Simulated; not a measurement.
Species: Cn I. Configuration: [Rn] 5f14 6d9.75 7s2 7d0.25 (fractional occupations, a model configuration). Method: Dirac Kohn-Sham, PBE, spin-unpolarised, spherical densities, finite nucleus; open shells are shared between the two j in proportion to 2j + 1; Fermi nuclear charge, rms radius 6.07 fm (estimated from 0.836 A^(1/3) + 0.57 fm); computed with a radial shooting solver on a logarithmic mesh with Libxc functionals.

Normalised radial functions P(r) = r R(r) (large component), r in bohr:

r,6d5/2,7d5/2
0.001404,0.0000,0.0000
0.002045,0.0001,0.0000
0.003003,0.0003,0.0000
0.004373,0.0009,0.0000
0.006421,0.0024,0.0000
0.009352,0.0065,0.0001
0.01373,0.0167,0.0002
0.02016,0.0401,0.0004
0.02936,0.0846,0.0009
0.0431,0.1525,0.0016
0.06277,0.2057,0.0021
0.09216,0.1510,0.0016
0.1342,-0.0725,-0.0008
0.1971,-0.2773,-0.0029
0.287,-0.0818,-0.0008
0.4214,0.3567,0.0037
0.6186,0.2507,0.0025
0.901,-0.4065,-0.0043
1.323,-0.8302,-0.0082
1.927,-0.7102,-0.0050
2.829,-0.3774,0.0031
4.12,-0.1343,0.0146
6.048,-0.0278,0.0319
8.809,-0.0028,0.0630
12.93,-0.0001,0.1367
18.99,0.0000,0.2250
27.65,0.0000,0.2114
40.6,0.0000,0.0606
59.13,0.0000,0.0049

6d5/2: eigenvalue -9.099 eV, 3 radial nodes at r = 0.121, 0.308, 0.724 bohr, <r> = 1.80 bohr, 90 % of the charge inside 2.76 bohr. 7d5/2: eigenvalue -0.275 eV, 4 radial nodes at r = 0.121, 0.307, 0.719, 2.48 bohr, <r> = 23.5 bohr, 90 % of the charge inside 32.4 bohr.

The run behind this took 0.65 s (wall time) on one thread (processor not recorded).
